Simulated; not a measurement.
Bi2+, configuration [Hg] 6p0.5 5f0.5 (fractional occupations, a model configuration). Calculated with a radial shooting solver on a logarithmic mesh with Libxc functionals: scalar-relativistic Kohn-Sham, r2SCAN, spin-polarised, spherical densities, finite nucleus; open shells are filled with parallel spins first (spin-orbit coupling, left out, can overturn this in heavy ions); meta-GGA in the generalised Kohn-Sham scheme; Fermi nuclear charge, rms radius 5.5211 fm.

Normalised radial functions P(r) = r R(r), r in bohr:

| r | 6s up | 5f up |
|---|---|---|
| 0.001363 | 0.0475 | 0.0000 |
| 0.002239 | 0.0645 | 0.0000 |
| 0.003647 | 0.0816 | 0.0000 |
| 0.005989 | 0.0920 | 0.0000 |
| 0.009757 | 0.0799 | 0.0000 |
| 0.01602 | 0.0240 | 0.0000 |
| 0.0261 | -0.0743 | 0.0003 |
| 0.04286 | -0.1411 | 0.0013 |
| 0.06982 | -0.0271 | 0.0055 |
| 0.1147 | 0.1902 | 0.0185 |
| 0.1868 | 0.0164 | 0.0425 |
| 0.3067 | -0.2814 | 0.0572 |
| 0.4997 | 0.2144 | 0.0225 |
| 0.8206 | 0.2985 | -0.0615 |
| 1.337 | -0.5752 | -0.1529 |
| 2.195 | -0.7535 | -0.2594 |
| 3.576 | -0.2424 | -0.3868 |
| 5.872 | -0.0159 | -0.4131 |
| 9.566 | -0.0001 | -0.1792 |
| 15.71 | 0.0000 | -0.0140 |

6s up: eigenvalue -33.029 eV, 5 radial nodes at r = 0.0183, 0.0740, 0.190, 0.427, 0.984 bohr, <r> = 2.05 bohr, 90 % of the charge inside 2.95 bohr. 5f up: eigenvalue -5.746 eV, 1 radial node at r = 0.582 bohr, <r> = 5.49 bohr, 90 % of the charge inside 8.37 bohr.

Cost: the calculation behind this took 0.3 s of wall time on one thread of Arm Neoverse V2. The host was shared with other jobs.
